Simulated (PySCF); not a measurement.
C2H8FGeN.
InChI=1S/C2H8FGeN/c1-4(3)5-2/h4-5H,1-2H3/t4-/m1/s1

Torsions of this conformer, `[CH3:1][NH:2][Ge@H:3]([CH3:4])[F:5]`: C1–N2–Ge3–C4 180°.

The closed-shell ground state was solved at several levels (PySCF, density fitting, gas phase). One conformer (not necessarily the lowest) at the GFN2-xTB geometry, without solvent, vibrations or thermal averaging. The calculation is non-relativistic and has no spin–orbit coupling, an omission that weighs most on germanium.

```json
{"level": "PBE0/pcSseg-1", "basis functions": "149", "HOMO (eV)": "-6.97", "LUMO (eV)": "1.16", "gap (eV)": "8.13", "dipole (D)": "2.49"}
{"level": "wB97X-D/def2-SVPD", "basis functions": "185", "HOMO (eV)": "-9.00", "LUMO (eV)": "2.14", "gap (eV)": "11.14", "dipole (D)": "2.60"}
```

Task: Estimate the row for B3LYP/pcJ-1 (pcSseg-1 on Ge), a basis of 229 functions; the other rows only guide the guess.

Result: HOMO -6.71 eV, LUMO 0.84 eV, gap 7.55 eV, dipole 2.49 D.

Task: Over all these levels, which gives the widest orbital gap and which the narrowest?

Result: wB97X-D/def2-SVPD (range-separated hybrid) has the widest, 11.14 eV, and B3LYP/pcJ-1 (pcSseg-1 on Ge) (global hybrid, 20 % exact exchange) the narrowest, 7.55 eV. Functional and basis both differ between the two, so the spread mixes both effects.

Task: How far do the dipole and the HOMO energy spread over the levels?

Result: The dipole runs from 2.49 to 2.60 D (mean 2.53 D) and the HOMO from -9.00 to -6.71 eV.

Cost: 3 timed runs behind this (inputs of 13 atoms) took 30 to 87 s of wall time each, on one thread of Arm Neoverse N1. For example: PBE0/pcSseg-1 NMR shielding, 30 s; TDDFT wB97X-D/def2-SVPD, 65 s. The times give a sense of scale, and aren't a controlled comparison. The hosts were shared, so the times are rough.
